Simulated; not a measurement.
Values are calculated unless marked as measured or tabulated.
Ionisation ladder of curium, from Cm66+ to Cm87+. Each ion is in the ground configuration listed by NIST, and IE = E(next ion) - E(this ion). Code: a radial shooting solver on a logarithmic mesh with Libxc functionals. Model: scalar-relativistic Kohn-Sham, PBE, spin-polarised, spherical densities, finite nucleus; open shells are filled with parallel spins first (spin-orbit coupling, left out, can overturn this in heavy ions); Fermi nuclear charge, rms radius 5.8153 fm.

| species | configuration | E (hartree) | IE, Delta-SCF (eV) | -e(HOMO) (eV) | HOMO | <r> HOMO (bohr) | IE, NIST (eV) | kind | error (eV) |
|---|---|---|---|---|---|---|---|---|---|
| Cm66+ | [Ar] 3d10 4s2 | -27290.1097 | 5139.9 | 5102.3 | 4s | 0.268 | 5110 | theory | +29.9 |
| Cm67+ | [Ar] 3d10 4s1 | -27101.2201 | 5230.4 | 5192.4 | 4s up | 0.267 | 5200 | theory | +30.4 |
| Cm68+ | [Ar] 3d10 | -26909.0055 | 8369.3 | 8285.9 | 3d | 0.127 | 8270 | theory | +99.3 |
| Cm69+ | [Ar] 3d9 | -26601.4390 | 8548.2 | 8464.3 | 3d down | 0.126 | 8440 | theory | +108.2 |
| Cm70+ | [Ar] 3d8 | -26287.2999 | 8727.8 | 8643.6 | 3d down | 0.125 | 8620 | theory | +107.8 |
| Cm71+ | [Ar] 3d7 | -25966.5579 | 8908.1 | 8823.7 | 3d down | 0.125 | 8820 | theory | +88.1 |
| Cm72+ | [Ar] 3d6 | -25639.1894 | 9088.8 | 9004.2 | 3d down | 0.124 | 9000 | theory | +88.8 |
| Cm73+ | [Ar] 3d5 | -25305.1810 | 9321.9 | 9234.3 | 3d up | 0.123 | 9180 | theory | +141.9 |
| Cm74+ | [Ar] 3d4 | -24962.6085 | 9508.9 | 9420.9 | 3d up | 0.122 | 9630 | theory | -121.1 |
| Cm75+ | [Ar] 3d3 | -24613.1625 | 9696.7 | 9608.3 | 3d up | 0.122 | 9820 | theory | -123.3 |
| Cm76+ | [Ar] 3d2 | -24256.8141 | 9885.2 | 9796.5 | 3d up | 0.121 | 10020 | theory | -134.8 |
| Cm77+ | [Ar] 3d1 | -23893.5414 | 10073.9 | 9985.1 | 3d up | 0.120 | 10220 | theory | -146.1 |
| Cm78+ | [Ar] | -23523.3330 | 11090.2 | 11014.8 | 3p | 0.134 | 10760 | theory | +330.2 |
| Cm79+ | [Ne] 3s2 3p5 | -23115.7744 | 11257.3 | 11182.3 | 3p down | 0.133 | 10920 | theory | +337.3 |
| Cm80+ | [Ne] 3s2 3p4 | -22702.0755 | 11421.5 | 11347.9 | 3p down | 0.133 | 11100 | theory | +321.5 |
| Cm81+ | [Ne] 3s2 3p3 | -22282.3440 | 11638.3 | 11560.1 | 3p up | 0.132 | 11270 | theory | +368.3 |
| Cm82+ | [Ne] 3s2 3p2 | -21854.6429 | 11808.4 | 11730.7 | 3p up | 0.132 | 12740 | theory | -931.6 |
| Cm83+ | [Ne] 3s2 3p1 | -21420.6911 | 11975.5 | 11899.1 | 3p up | 0.132 | 12950 | theory | -974.5 |
| Cm84+ | [Ne] 3s2 | -20980.5997 | 13409.4 | 13334.2 | 3s | 0.129 | 13350 | theory | +59.4 |
| Cm85+ | [Ne] 3s1 | -20487.8125 | 13599.6 | 13523.2 | 3s up | 0.129 | 13550 | theory | +49.6 |
| Cm86+ | [Ne] | -19988.0371 | 28979 | 28768 | 2p | 0.0498 | 27740 | theory | +1239.0 |
| Cm87+ | [He] 2s2 2p5 | -18923.0802 | 29433 | 29224 | 2p down | 0.0495 | 28180 | theory | +1252.9 |

Reference values: NIST Atomic Spectra Database (exp. = measured, semi-emp. = semi-empirical, theory = theoretical value adopted there). The ionisation energy per charge of the ion left behind rises most, in proportion, at Cm86+ ([Ne]), from 158.13 to 333.09 eV. Open shells are spherical and high-spin; term and fine-structure splittings are not resolved. Spin-orbit splitting is averaged out at the scalar-relativistic level.

Cost: 23 timed runs behind this took 0.07 to 0.16 s of wall time each (median 0.11 s), on one thread (processor not recorded).
